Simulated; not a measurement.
Reactions of BFH5NSi (`BN[SiH2]F`).

Isolated molecules relaxed with PBE0-D4/def2-TZVP; ΔE leaves out vibrations. CCSD(T)/CBS adds triple-zeta CCSD(T) − MP2 to the extrapolated MP2 energy (def2 sets, frozen cores). This one scheme is used for every species. DFT in def2-TZVPP. B3LYP here is the variant with VWN-RPA as its local correlation; programs differ in this. For Ge outer-core shells are correlated without core-valence functions, which leaves a few kJ/mol of doubt a bond. Scalar relativity is left out up to krypton. One conformer a species, not always the lowest.

| reaction | CCSD(T)/CBS(def2) (kcal/mol) |
| --- | --- |
| `BN[SiH2]F` + `[SiH3]P` → `F[SiH2]P[SiH3]` + `BN` | ? |
| `BN[SiH2]F` + `[F][Al]([SiH3])[Cl]` → `BN[SiH2][SiH3]` + `[F][Al]([F])[Cl]` | -2.4 |
| `BN[SiH2]F` + `BNCC=C` → `BN(B)CC=C` + `N[SiH2]F` | ? |
| `BN[SiH2]F` + `[SH][GeH3]` → `B[S][GeH3]` + `N[SiH2]F` | 8.3 |
| `BN[SiH2]F` + `OC(O)F` → `OC(F)O[SiH2]F` + `BN` | -12.2 |
| `BN[SiH2]F` + `FC1N[SiH2]1` → `BN1[SiH2]C1F` + `N[SiH2]F` | -0.2 |
| `BN[SiH2]F` → `B[SiH](N)F` | ? |
| `BN[SiH2]F` + `CN[SiH3]` → `BN[SiH2]NC` + `F[SiH3]` | 0.0 |
| `BN[SiH2]F` + `OBS` → `F[SiH2]OBS` + `BN` | -11.9 |
| `BN[SiH2]F` + `O[SiH](O)[O][GeH3]` → `O[SiH](O)O[SiH2]F` + `B[NH][GeH3]` | -8.0 |

Problem. Fill in the missing values. (Estimate.)

Solution. The calculation gave: `BN[SiH2]F` + `[SiH3]P` → `F[SiH2]P[SiH3]` + `BN`: +7.8 kcal/mol; `BN[SiH2]F` + `BNCC=C` → `BN(B)CC=C` + `N[SiH2]F`: +7.7 kcal/mol; `BN[SiH2]F` → `B[SiH](N)F`: +38.5 kcal/mol.

Largest T1 diagnostic: 0.014, for `BN1[SiH2]C1F`.

Wall-clock times of runs on species here (4 to 15 atoms): PBE0-D4/def2-TZVPP single point (25 runs), 0.55 to 6 s each; PBE0-D4/def2-TZVP vibrational analysis (20 runs), 7.5 s to 3.9 min each. They ran on 2 to 4 threads of various AMD EPYC, Arm Neoverse and Intel Xeon processors (where recorded). Some hosts were shared with other jobs. The program was a development build.
